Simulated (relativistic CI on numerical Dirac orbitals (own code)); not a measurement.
# Sensitivity of the levels of Cf40+ to α and to the nuclear radius

These numbers are calculated, not measured: Dirac-Coulomb-Breit CI, separate exchange-only KLI orbitals for each configuration, derivatives by finite differences, unscaled Slater integrals, QED left out (own radial code, finite nucleus).

Configuration list (outside the closed core [Ar] 3d10 4s2): 4p⁶4d¹⁰4f¹², 4p⁶4d⁹4f¹³, 4p⁶4d¹⁰4f¹¹5s, 4p⁶4d⁸4f¹⁴, 4p⁶4d¹⁰4f¹⁰5s², 4p⁶4d¹⁰4f¹¹5p, 4p⁵4d¹⁰4f¹³, 4p⁶4d¹⁰4f¹¹5d. Levels of other configurations are missing.

With x = (α/α₀)² − 1 an excitation energy changes as ω = ω₀ + qx; K = 2q/ω₀ is the relative enhancement. Terms are leading LS components, so labels can repeat. The field-shift factor is F = δν/δ⟨r²⟩ for the transition from the lowest level.

Lowest level 4p⁶4d¹⁰4f¹² ³H6.

```csv
Level,ω₀ (cm⁻¹),q (cm⁻¹),K,F (GHz/fm²)
4p⁶4d¹⁰4f¹² ³F4,13699,-1593,-0.233,0.199
4p⁶4d¹⁰4f¹² ¹D2,65075,3001,0.0922,2.43
4p⁶4d¹⁰4f¹² ³H5,133292,127900,1.92,20.6
4p⁶4d¹⁰4f¹² ³P0,147934,10960,0.148,6.38
4p⁶4d¹⁰4f¹² ¹G4,150063,128800,1.72,21.2
4p⁶4d¹⁰4f¹² ³F3,154792,129300,1.67,21.4
4p⁶4d¹⁰4f¹² ³P2,201025,130700,1.3,23.1
4p⁶4d¹⁰4f¹² ¹I6,215160,122000,1.13,22.6
4p⁶4d¹⁰4f¹² ³P1,232943,130600,1.12,24.1
4p⁶4d¹⁰4f¹² ³H4,280852,257600,1.83,41.9
4p⁶4d¹⁰4f¹² ¹D2,327485,253700,1.55,42.9
4p⁶4d¹⁰4f¹² ¹S0,439119,248800,1.13,46.4
4p⁶4d¹⁰4f¹¹5s ⁵I°8,2154255,-2.177e+06,-2.02,7920
4p⁶4d¹⁰4f¹¹5s ³I°7,2173670,-2.169e+06,-2,7890
4p⁶4d¹⁰4f¹¹5s ³G°5,2199778,-2.178e+06,-1.98,7910
4p⁶4d¹⁰4f¹¹5s ³F°4,2210421,-2.173e+06,-1.97,7890
4p⁶4d¹⁰4f¹¹5s ³H°6,2214209,-2.174e+06,-1.96,7910
4p⁶4d¹⁰4f¹¹5s ¹H°5,2226013,-2.167e+06,-1.95,7890
4p⁶4d¹⁰4f¹¹5s ³P°2,2229296,-2.174e+06,-1.95,7910
4p⁶4d¹⁰4f¹¹5s ³D°1,2234837,-2.173e+06,-1.94,7900
4p⁶4d¹⁰4f¹¹5s ³D°3,2274410,-2.166e+06,-1.91,7910
4p⁶4d¹⁰4f¹¹5s ³D°2,2281083,-2.162e+06,-1.9,7900
4p⁶4d¹⁰4f¹¹5s ⁵I°7,2289474,-2.047e+06,-1.79,7930
```

At this charge energies of transitions that change n are usually good to better than 1 %, and those within a shell (Δn = 0) to a few per cent. Terms inside the open d or f shell come out 10 to 20 % too wide with unscaled integrals.
